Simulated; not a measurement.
Program: an electronic-structure code. Geometries: PBE0-D4/def2-TZVP. ΔE: electronic, gas phase. CCSD(T)/CBS adds triple-zeta CCSD(T) − MP2 to the extrapolated MP2 energy (def2 sets, frozen cores). This one scheme is used for every species. Functionals use def2-TZVPP. B3LYP here is the variant with VWN-RPA as its local correlation; programs differ in this. One conformer a species, not always the lowest.

`NC[SiH2]N` + PH₃ → `NC[SiH2]P` + NH₃  (ligand exchange at the Si–N bond)

```json
{"level": "PBE-D4", "ΔE (kJ/mol)": "14.9", "difference from CCSD(T)/CBS": "-12.3"}
{"level": "r2SCAN-D4", "ΔE (kJ/mol)": "25.1", "difference from CCSD(T)/CBS": "-2.1"}
{"level": "PBE0-D4", "ΔE (kJ/mol)": "18.8", "difference from CCSD(T)/CBS": "-8.4"}
{"level": "B3LYP-D4", "ΔE (kJ/mol)": "29.5", "difference from CCSD(T)/CBS": "2.3"}
{"level": "ωB97X-V", "ΔE (kJ/mol)": "30.2", "difference from CCSD(T)/CBS": "3.0"}
{"level": "ωB97M-V", "ΔE (kJ/mol)": "32.5", "difference from CCSD(T)/CBS": "5.3"}
{"level": "B2PLYP", "ΔE (kJ/mol)": "33.5", "difference from CCSD(T)/CBS": "6.3"}
{"level": "PBE", "ΔE (kJ/mol)": "17.4", "difference from CCSD(T)/CBS": "-9.8"}
{"level": "r2SCAN", "ΔE (kJ/mol)": "25.7", "difference from CCSD(T)/CBS": "-1.5"}
{"level": "PBE0", "ΔE (kJ/mol)": "21.2", "difference from CCSD(T)/CBS": "-6.0"}
{"level": "B3LYP", "ΔE (kJ/mol)": "33.7", "difference from CCSD(T)/CBS": "6.5"}
{"level": "HF/def2-TZVPP", "ΔE (kJ/mol)": "46.6", "difference from CCSD(T)/CBS": "19.4"}
{"level": "MP2/def2-TZVPP", "ΔE (kJ/mol)": "30.4", "difference from CCSD(T)/CBS": "3.2"}
{"level": "SCS-MP2/def2-TZVPP", "ΔE (kJ/mol)": "35.2", "difference from CCSD(T)/CBS": "8.0"}
{"level": "CCSD/def2-TZVPP", "ΔE (kJ/mol)": "33.4", "difference from CCSD(T)/CBS": "6.2"}
{"level": "CCSD(T)/def2-TZVPP", "ΔE (kJ/mol)": "30.2", "difference from CCSD(T)/CBS": "3.0"}
{"level": "HF/def2-QZVPP", "ΔE (kJ/mol)": "47.0", "difference from CCSD(T)/CBS": "19.8"}
{"level": "MP2/def2-QZVPP", "ΔE (kJ/mol)": "28.8", "difference from CCSD(T)/CBS": "1.6"}
{"level": "SCS-MP2/def2-QZVPP", "ΔE (kJ/mol)": "33.6", "difference from CCSD(T)/CBS": "6.4"}
{"level": "HF/CBS(def2)", "ΔE (kJ/mol)": "47.1", "difference from CCSD(T)/CBS": "19.9"}
{"level": "MP2/CBS(def2)", "ΔE (kJ/mol)": "27.3", "difference from CCSD(T)/CBS": "0.1"}
{"level": "CCSD/CBS(def2)", "ΔE (kJ/mol)": "30.4", "difference from CCSD(T)/CBS": "3.2"}
{"level": "CCSD(T)/CBS", "ΔE (kJ/mol)": "27.2", "difference from CCSD(T)/CBS": "0"}
```

Largest T1 diagnostic among the species: 0.013.

From PBE to PBE0 (25 % exact exchange), in def2-TZVPP and without D4, ΔE moves by +3.8 kJ/mol. In def2-TZVPP, CCSD(T) changes the Hartree–Fock value by −16.3 kJ/mol (the triples alone add −3.2 kJ/mol) and MP2 changes it by −16.2 kJ/mol.

CCSD(T)/CBS has its own doubt, a few kJ/mol and more with outer-core shells, so smaller differences from it don't rank the levels.

Wall times of runs on species here (4 to 12 atoms): PBE0-D4/def2-TZVPP single point (4 runs), 0.46 to 2.4 s each on 2 to 4 threads; B97M-V/def2-TZVPP single point (2 runs), 1.2 to 2.4 s each on 2 threads; r2SCAN-D4/def2-TZVPP single point (4 runs), 1.4 to 3.9 s each on 2 to 4 threads; PBE0-D4/def2-TZVP vibrational analysis (2 runs), 7.5 to 8.5 s each on 2 threads; PBE0-D4/def2-TZVP relaxation (4 runs), 2.4 to 22 s each on 2 to 4 threads; CCSD(T)/def2-TZVPP single point (4 runs), 1 to 88 s each on 2 to 4 threads. They ran on AMD EPYC 7R13 or Arm Neoverse V2 (where recorded). Some hosts were shared, so the times are rough. The program was a development build.
